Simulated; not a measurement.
Input (PBE0/def2-TZVP):

Input:
```yaml
crystal:
  periodic: [false, false, false]
  atoms:
    - {symbol: In, position_ang: [0.05733236, -0.09927199, -0.24914289]}
    - {symbol: F, position_ang: [-1.71727642, -0.80244287, 0.47243683]}
    - {symbol: F, position_ang: [-0.07684334, 1.93697527, -0.24160162]}
    - {symbol: F, position_ang: [1.48197692, -0.59405154, 1.12560944]}
basis:
  gaussian:
    orbitals: def2-TZVP
hamiltonian:
  xc: {name: PBE0}
total_charge: -1
magnetization: {spin_polarized: true, initial_magnetization: 1}
```

End of the output:

```
integrals: 0.05 GiB planned
949 factors; their error is unknown
mean field: 0.68 GiB planned
mean field evaluation 1: about -13324.1629 eV, gradient 1.1e1 eV
mean field evaluation 2: about -13323.8402 eV, gradient 1.7e1 eV
mean field evaluation 4: about -13324.6911 eV, gradient 7.3e-1 eV
mean field evaluation 8: about -13324.7818 eV, gradient 2.7e-2 eV
mean field evaluation 16: about -13324.7818 eV, gradient 2.8e-5 eV
mean field -13324.78177110 eV, -489.6766982266 hartree, gradient 2.8e-5 eV, S^2 0.752196; 0 other end points of the search recorded, 0 dependent functions left out
reference -13324.78182352 eV, -489.6767001529 hartree; 25, 24 occupied and 118, 119 virtual orbitals, 949 factors
Total energy: -13324.78182352 eV, -489.6767001529 hartree
```
